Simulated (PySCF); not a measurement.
Precursor series Ti CH3-H. Gas-phase values, no solvent.

The HOMO–LUMO gap from two functionals at the same geometries (PBE-D3(BJ)/def2-SVP), both in PySCF: PBE-D3(BJ)/def2-TZVP and TPSSh-D3(BJ)/def2-TZVP. 

```csv
species,TPSSh-D3(BJ)/def2-TZVP (eV)
0 of 4 CH3 replaced by H ([Ti(CH3)4]),4.79
1 of 4 CH3 replaced by H,4.77
3 of 4 CH3 replaced by H ([Ti(CH3)(H)3]),4.59
4 of 4 CH3 replaced by H,4.63
```

What does PBE-D3(BJ)/def2-TZVP give for each?


- 0 of 4 CH3 replaced by H ([Ti(CH3)4]): 3.49
- 1 of 4 CH3 replaced by H: 3.45
- 3 of 4 CH3 replaced by H ([Ti(CH3)(H)3]): 3.24
- 4 of 4 CH3 replaced by H: 3.11
Over these rows, drawn at random from the members with no instability flagged (it was tested for open shells, ions and some series alone), PBE minus TPSSh-D3(BJ): mean -1.37 eV, from -1.53 eV to -1.30 eV.
